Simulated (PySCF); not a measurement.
Order these species by their calculated properties.

All species are isolated and taken at one optimised geometry, non-relativistic unless stated. Electronic properties by PySCF.

The conformers computed, where there is a choice (atom-mapped SMILES and torsion angles):
- `[CH3:1][O:2][Si:3]([CH3:4])[CH3:5]`: C1–O2–Si3–C4 62°
- `[CH3:1][C:2]([CH3:3])[O:4][SiH3:5]`: C1–C2–O4–Si5 -12°
- `[O:1]=[C:2]1[CH:3]=[C:4]([CH2:5][OH:6])[O:7][CH:8][CH2:9]1`: C3–C4–C5–O6 9°, H–O6–C5–C4 58°
- `[CH+:1]=[C:2][C:3](=[CH2:4])/[CH:5]=[C:6](\[F:7])[CH:8]=[CH2:9]`: C2–C3–C5–C6 1°, C5–C6–C8–C9 180°
- `[CH3:1][CH:2]([CH3:3])[O:4][SiH2:5]`: C1–C2–O4–Si5 -156°
- `[NH2+:1][SiH:2]1[NH:3][SiH2:4][NH:5]1`: H–N1–Si2–N3 -136°, H–N1–Si2–N3 44°
- `[O:1]=[S:2](=[O:3])([O-:4])/[CH:5]=[CH:6]/[F:7]`: O1–S2–C5–C6 0°
- `[O:1]=[S:2](=[O:3])([OH:4])/[CH:5]=[C:6]\[F:7]`: O1–S2–C5–C6 -65°, H–O4–S2–O1 21°

The conformers of `O=CO[C@@H]1CC[C@H]2O[C]12` [doublet state] aren't listed.

Question: Rank by isotropic g value, highest first (unrestricted B3LYP/pcH-1, mean-field spin–orbit at GFN2-xTB geometries).
A. `[CH+]=[C]C(=C)/C=C(\F)C=C` [radical]
B. `C[C](C)O[SiH3]` [radical]
C. `O=CO[C@@H]1CC[C@H]2O[C]12` [radical]
D. `O=C1C=C(CO)O[CH]C1` [radical]
E. `[NH2+][SiH]1N[SiH2]N1` [radical]
F. `C(C)(O[SiH2])C` [radical]
G. `CO[Si](C)C` [radical]

Answer: E (2.00403), D (2.00335), C (2.00322), B (2.00302), A (2.00290), F (2.00277), G (2.00244).

Q: By how much do the two ends of that ranking differ?

A: By 0.00159, between `[NH2+][SiH]1N[SiH2]N1` [charge +1 and doublet state] and `CO[Si](C)C` [doublet state].

Question: Rank by smallest rotational constant, highest first (GFN2-xTB).
A. `O=S(=O)(O)/C=[C]\F` [radical]
B. `[NH2+][SiH]1N[SiH2]N1` [radical]
C. `O([C](C)C)[SiH3]` [radical]
D. `[CH+]=[C]C(=C)/C=C(\F)C=C` [radical]
E. `O=S(=O)([O-])/C=C/F`

Answer: B (2.068 GHz), C (1.876 GHz), A (1.649 GHz), E (1.298 GHz), D (0.790 GHz).

Timing: 9 timed runs behind this (inputs of 9 to 16 atoms) took 13 to 89 s of wall time each (median 47 s), on one thread of various AMD EPYC, Arm Neoverse and Intel Xeon processors. The hosts were shared, so the times are rough.
